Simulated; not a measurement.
Reaction (isomerisation): `BN[SiH2]C` → `BN(C)[SiH3]`

Isolated molecules relaxed with PBE0-D4/def2-TZVP; ΔE leaves out vibrations. CCSD(T)/CBS adds triple-zeta CCSD(T) − MP2 to the extrapolated MP2 energy (def2 sets, frozen cores). This one scheme is used for every species. DFT in def2-TZVPP. Each species was taken in one conformer, which may not be the lowest.

```tsv
level	ΔE (kJ/mol)
B97M-V	84.9
ωB97X-V	77.8
ωB97M-V	81.7
r2SCAN	83.7
LC-ωPBE	82.8
RPA@PBE/def2-TZVPP	70.5
SCS-MP2/def2-TZVPP	76.5
SCS-MP2/def2-QZVPP	78.2
```

What does CCSD(T)/CBS give? (Best estimate.)

The calculation gave: +80.0 kJ/mol. The listed levels differ from it by 4.9, -2.2, 1.7, 3.7, 2.8, -9.5, -3.5, -1.8 kJ/mol.

What do rigid-rotor, harmonic-oscillator terms from PBE0-D4/def2-TZVP frequencies (298.15 K, 1 bar) make of the CCSD(T)/CBS value? (Estimate.)

The calculation gave: ΔZPE = -2.2 kJ/mol, ΔH = +76.9 kJ/mol, ΔS = -11 J/(mol·K), ΔG = +80.1 kJ/mol. Modes under 50 cm⁻¹ make the entropy rough.

Largest T1 diagnostic among the species: 0.012.

At CCSD(T), def2-SVP lies −17.4 kJ/mol from the extrapolated value and def2-TZVPP −2.7 kJ/mol. Leaving LDA and LC-ωPBE aside and taking each functional with its dispersion term where it has one, the values, not all of them listed here, spread over 10.0 kJ/mol, from BLYP-D4 to B97M-V. LDA lies −5.7 kJ/mol from PBE without D4.

CCSD(T)/CBS has its own doubt, a few kJ/mol and more with outer-core shells, so smaller differences from it don't rank the levels.

Wall times of runs on species here (12 atoms): BLYP-D4/def2-TZVPP single point (2 runs), 3.6 to 3.9 s each on 2 threads; wB97X-V/def2-TZVPP single point (2 runs), 11 to 14 s each on 2 threads; wB97M-V/def2-TZVPP single point (2 runs), 15 to 21 s each on 2 threads; CCSD(T)/def2-TZVPP single point (2 runs), 3.9 s to 11 min each on 2 threads, plus one NVIDIA H100 GPU for one of the runs. The processor wasn't recorded. Some GPUs were shared with other jobs. The program was a development build.
